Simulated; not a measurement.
`[F][Zn][O][SiH3]` + silanol → `[SiH3][O][Zn][O][SiH3]` + H–F  (ligand exchange at a Zn–F bond)

Calculated with an electronic-structure code (gas phase, PBE0-D4/def2-TZVP geometries, no zero-point term in ΔE). CCSD(T)/CBS is the MP2 limit (def2-TZVPP, def2-QZVPP) plus CCSD(T) − MP2 in def2-TZVPP, frozen cores. This one scheme is used for every species. Functionals use def2-TZVPP. HSE06 is defined as in plane-wave codes. Scalar relativity is left out up to krypton. One conformer a species, not always the lowest.

(1) Is it downhill or uphill in electronic energy at CCSD(T)/CBS, and by how much? (Estimate.)

(2) What do these levels give: PBE-D4, HSE06-D4, ωB97M-V, HSE06, RPA@PBE/def2-TZVPP, CCSD/CBS(def2)? (Estimate.)

Largest T1 diagnostic among the species: 0.017.

## Answers

(1) The calculation gave: Uphill: ΔE = +4.5 kJ/mol.

(2) Computed: PBE-D4 12.4, HSE06-D4 7.8, ωB97M-V 10.7, HSE06 11.2, RPA@PBE/def2-TZVPP 2.6, CCSD/CBS(def2) 6.1 kJ/mol.

From PBE to PBE0 (25 % exact exchange), in def2-TZVPP and without D4, ΔE moves by −4.9 kJ/mol. At CCSD(T), def2-SVP lies −4.9 kJ/mol from the extrapolated value and def2-TZVPP −2.8 kJ/mol.

Wall-clock times of runs on species here: PBE0-D4/def2-TZVP vibrational analysis (4 runs), 1.2 s to 2.7 min each. They ran on 2 to 4 threads of AMD EPYC 7R13 (where recorded), plus one NVIDIA H100 GPU for one of the runs. Some shared hosts and GPUs; development build.
